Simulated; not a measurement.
`I[SiH2]C1=NC1` + H₂Se → `[SeH]C1=NC1` + `[SiH3]I`  (substitution at a C–Si bond)

Program: an electronic-structure code. Geometries: PBE0-D4/def2-TZVP. ΔE: electronic, gas phase. CCSD(T)/CBS is the MP2 limit (def2-TZVPP, def2-QZVPP) plus CCSD(T) − MP2 in def2-TZVPP, frozen cores. DFT in def2-TZVPP. B3LYP here is the variant with VWN-RPA as its local correlation; programs differ in this. Elements past krypton have def2 core potentials. For I, Se outer-core shells are correlated without core-valence functions, which leaves a few kJ/mol of doubt a bond. Scalar relativity is left out up to krypton. One conformer a species, not always the lowest.

| level | ΔE (kcal/mol) |
| --- | --- |
| B2PLYP | 7.5 |
| PBE | 6.0 |
| r2SCAN | 7.0 |
| B3LYP | 7.0 |
| HF/def2-TZVPP | 8.9 |
| CCSD/def2-TZVPP | 8.8 |
| HF/CBS(def2) | 9.0 |
| CCSD/CBS(def2) | 9.7 |

(1) What does CCSD(T)/CBS give? (Best estimate.)

Largest T1 diagnostic among the species: 0.011.

## Answers

(1) The calculation gave: +9.3 kcal/mol. The listed levels differ from it by -1.8, -3.3, -2.3, -2.3, -0.4, -0.5, -0.3, 0.4 kcal/mol.

From PBE to PBE0 (25 % exact exchange), in def2-TZVPP and without D4, ΔE moves by +1.0 kcal/mol. The D4 term adds +0.8 kcal/mol with B3LYP and +0.5 kcal/mol with PBE0; it sums over pairs of atoms, weighted by their polarisabilities, and B3LYP, whose exchange is more repulsive, gets the larger term.

CCSD(T)/CBS has its own doubt, a few kJ/mol and more with outer-core shells, so smaller differences from it don't rank the levels.

Wall-clock times of runs on species here (3 to 9 atoms): PBE0-D4/def2-TZVPP single point (4 runs), 0.56 to 3.7 s each; PBE0-D4/def2-TZVP relaxation (4 runs), 3.7 to 36 s each; MP2/def2-QZVPP single point (3 runs), 6.5 to 24 s each; CCSD(T)/def2-TZVPP single point (4 runs), 1.4 s to 3.7 min each. They ran on 2 to 4 threads of AMD EPYC 7R13 or Arm Neoverse V1 (where recorded). Some hosts were shared, and the program was a development build.
